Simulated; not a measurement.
Geometry optimisation, DFT PBE, scalar-relativistic, plane waves, PAW.

input.yaml

```yaml
crystal:
  lattice:
    - [5.048742, 0.0, 0.0]
    - [0.0, 10.097485, 0.0]
    - [0.0, 0.0, 17.195561]
  atoms:
    - { symbol: H, position: [0.42778688, 0.0, 0.05815454] }
    - { symbol: H, position: [0.07221316, 0.0, 0.05815454] }
    - { symbol: H, position: [0.92778692, 0.0, 0.05815454] }
    - { symbol: H, position: [0.5722132, 0.0, 0.05815454] }
    - { symbol: H, position: [0.42778688, 0.25, 0.05815454] }
    - { symbol: H, position: [0.07221316, 0.25, 0.05815454] }
    - { symbol: H, position: [0.92778692, 0.25, 0.05815454] }
    - { symbol: H, position: [0.5722132, 0.25, 0.05815454] }
    - { symbol: H, position: [0.42778688, 0.49999999, 0.05815454] }
    - { symbol: H, position: [0.07221316, 0.49999999, 0.05815454] }
    - { symbol: H, position: [0.92778692, 0.49999999, 0.05815454] }
    - { symbol: H, position: [0.5722132, 0.49999999, 0.05815454] }
    - { symbol: H, position: [0.42778688, 0.74999999, 0.05815454] }
    - { symbol: H, position: [0.07221316, 0.74999999, 0.05815454] }
    - { symbol: H, position: [0.92778692, 0.74999999, 0.05815454] }
    - { symbol: H, position: [0.5722132, 0.74999999, 0.05815454] }
    - { symbol: C, position: [0.25000002, 0.0, 0.09506523] }
    - { symbol: C, position: [0.75000006, 0.0, 0.09506523] }
    - { symbol: C, position: [0.25000002, 0.25, 0.09506523] }
    - { symbol: C, position: [0.75000006, 0.25, 0.09506523] }
    - { symbol: C, position: [0.25000002, 0.49999999, 0.09506523] }
    - { symbol: C, position: [0.75000006, 0.49999999, 0.09506523] }
    - { symbol: C, position: [0.25000002, 0.74999999, 0.09506523] }
    - { symbol: C, position: [0.75000006, 0.74999999, 0.09506523] }
    - { symbol: C, position: [0.25000002, 0.125, 0.14696816] }
    - { symbol: C, position: [0.75000006, 0.125, 0.14696816] }
    - { symbol: C, position: [0.25000002, 0.37499999, 0.14696816] }
    - { symbol: C, position: [0.75000006, 0.37499999, 0.14696816] }
    - { symbol: C, position: [0.25000002, 0.62499999, 0.14696816] }
    - { symbol: C, position: [0.75000006, 0.62499999, 0.14696816] }
    - { symbol: C, position: [0.25000002, 0.87499999, 0.14696816] }
    - { symbol: C, position: [0.75000006, 0.87499999, 0.14696816] }
    - { symbol: C, position: [0.0, 0.125, 0.19887109] }
    - { symbol: C, position: [0.50000004, 0.125, 0.19887109] }
    - { symbol: C, position: [0.0, 0.37499999, 0.19887109] }
    - { symbol: C, position: [0.50000004, 0.37499999, 0.19887109] }
    - { symbol: C, position: [0.0, 0.62499999, 0.19887109] }
    - { symbol: C, position: [0.50000004, 0.62499999, 0.19887109] }
    - { symbol: C, position: [0.0, 0.87499999, 0.19887109] }
    - { symbol: C, position: [0.50000004, 0.87499999, 0.19887109] }
    - { symbol: C, position: [0.0, 0.0, 0.25077402] }
    - { symbol: C, position: [0.50000004, 0.0, 0.25077402] }
    - { symbol: C, position: [0.0, 0.25, 0.25077402] }
    - { symbol: C, position: [0.50000004, 0.25, 0.25077402] }
    - { symbol: C, position: [0.0, 0.49999999, 0.25077402] }
    - { symbol: C, position: [0.50000004, 0.49999999, 0.25077402] }
    - { symbol: C, position: [0.0, 0.74999999, 0.25077402] }
    - { symbol: C, position: [0.50000004, 0.74999999, 0.25077402] }
    - { symbol: C, position: [0.25000002, 0.04845344, 0.30035077] }
    - { symbol: C, position: [0.75000006, 0.04845344, 0.30035077] }
    - { symbol: C, position: [0.25000002, 0.20154655, 0.27941514] }
    - { symbol: C, position: [0.75000006, 0.20154655, 0.27941514] }
    - { symbol: C, position: [0.25000002, 0.54845344, 0.30035077] }
    - { symbol: C, position: [0.75000006, 0.54845344, 0.30035077] }
    - { symbol: C, position: [0.25000002, 0.70154654, 0.27941514] }
    - { symbol: C, position: [0.75000006, 0.70154654, 0.27941514] }
    - { symbol: H, position: [0.25000002, 0.2395591, 0.33936437] }
    - { symbol: H, position: [0.75000006, 0.2395591, 0.33936437] }
    - { symbol: H, position: [0.25000002, 0.51044089, 0.3603] }
    - { symbol: H, position: [0.75000006, 0.51044089, 0.3603] }
    - { symbol: H, position: [0.25000002, 0.73955909, 0.33936437] }
    - { symbol: H, position: [0.75000006, 0.73955909, 0.33936437] }
    - { symbol: C, position: [1.0094094, 0.51777711, 0.35448455] }
    - { symbol: O, position: [1.0094094, 0.51777711, 0.42194382] }
basis:
  ecutwfc: 420.0
kpoints:
  mp_grid: { grid: [3, 2, 1] }
hamiltonian:
  xc: pbe
  pseudopotentials: { kind: paw, paw: { folder: soft_1 } }
scf:
  occupations: { method: gaussian, width: 0.05 }
  lower_state_search: "off"
relax:
  f_tol: 0.03
  max_steps: 60
  adjacent_minimum: "off"
  constraints:
    - { sites: [0, 1, 2, 3, 4, 5, 6, 7, 8, 9, 10, 11, 12, 13, 14, 15, 16, 17, 18, 19, 20, 21, 22, 23, 24, 25, 26, 27, 28, 29, 30, 31] }
```

Launched with:

```bash
$ dft run input.yaml --threads 4 --pin off --max-ram 10240MiB --backend cpu --events-out ev --progress --plain --runs-dir out
```

Question: Where does it end, and by what steps?

Answer: The run ended unconverged. The force dipped under the threshold on the way, but the program's further checks kept it going. Limits of this set-up: coarse k mesh, thin slab, slab without dipole correction, no dispersion correction for a molecule that may bind weakly, a typed lattice constant that wasn't relaxed here. After 61 steps the energy has fallen by 20.520 eV; C63 moved furthest, 3.94 Å. The start is strongly strained (largest force component 11 eV/Å), so its close contacts needn't be bonds. Parted: C53–C63 (1.56 → 5.12 Å), C54–C63 (1.64 → 4.94 Å), H59–C63 (1.22 → 4.19 Å).

```
step  energy less start (eV)  largest force component (eV/Å)  accepted
   0                  0.0000                          10.730       yes
   3                -14.1198                           9.199       yes
   6                -18.0692                           5.066       yes
   9                -19.8092                           1.720       yes
  12                -20.3586                           0.412       yes
  15                -20.4837                           0.102       yes
  18                -20.5056                           0.399       yes
  21                -20.5083                           0.181       yes
  24                -20.5104                           0.046       yes
  27                -20.5110                           0.542        no
  30                -20.5133                           0.261       yes
  33                -20.5151                           0.150       yes
  36                -20.5020                           1.159        no
  39                -20.5164                           0.046       yes
  42                -20.5170                           0.031       yes
  45                -20.5177                           0.066       yes
  48                -20.5180                           0.301        no
  51                -20.5186                           0.034       yes
  54                -20.5190                           0.198        no
  57                -20.5194                           0.155        no
  60                -20.5196                           0.075       yes
  61                -20.5197                           0.060       yes
```

```xyz
64
Lattice="5.0487 0.0000 0.0000 0.0000 10.0975 0.0000 0.0000 0.0000 17.1956" Properties=species:S:1:pos:R:3
H 2.160 0.000 1.000
H 0.365 0.000 1.000
H 4.684 0.000 1.000
H 2.889 0.000 1.000
H 2.160 2.524 1.000
H 0.365 2.524 1.000
H 4.684 2.524 1.000
H 2.889 2.524 1.000
H 2.160 5.049 1.000
H 0.365 5.049 1.000
H 4.684 5.049 1.000
H 2.889 5.049 1.000
H 2.160 7.573 1.000
H 0.365 7.573 1.000
H 4.684 7.573 1.000
H 2.889 7.573 1.000
C 1.262 0.000 1.635
C 3.787 0.000 1.635
C 1.262 2.524 1.635
C 3.787 2.524 1.635
C 1.262 5.049 1.635
C 3.787 5.049 1.635
C 1.262 7.573 1.635
C 3.787 7.573 1.635
C 1.262 1.262 2.527
C 3.787 1.262 2.527
C 1.262 3.787 2.527
C 3.787 3.787 2.527
C 1.262 6.311 2.527
C 3.787 6.311 2.527
C 1.262 8.835 2.527
C 3.787 8.835 2.527
C 0.000 1.288 3.348
C 2.524 1.288 3.348
C 0.000 3.791 3.492
C 2.524 3.791 3.492
C 0.000 6.310 3.356
C 2.524 6.310 3.356
C 0.000 8.826 3.490
C 2.524 8.826 3.490
C 0.000 0.041 4.362
C 2.524 0.041 4.362
C 0.000 2.453 4.332
C 2.524 2.453 4.332
C 0.000 5.135 4.330
C 2.524 5.135 4.330
C 0.000 7.484 4.327
C 2.524 7.484 4.327
C 1.262 0.470 5.029
C 3.787 0.470 5.029
C 1.262 2.067 5.138
C 3.787 2.067 5.138
C 1.262 5.496 5.144
C 3.787 5.496 5.143
C 1.262 7.130 5.142
C 3.787 7.130 5.142
H 1.262 2.459 6.165
H 3.787 2.459 6.165
H 1.262 5.069 6.157
H 3.786 5.068 6.157
H 1.262 7.571 6.149
H 3.786 7.571 6.149
C 4.685 5.459 10.003
O 5.433 5.180 9.195
```

The run took 16 min on 4 threads of Arm Neoverse V1 (shared host), peak memory 2.2 GiB.
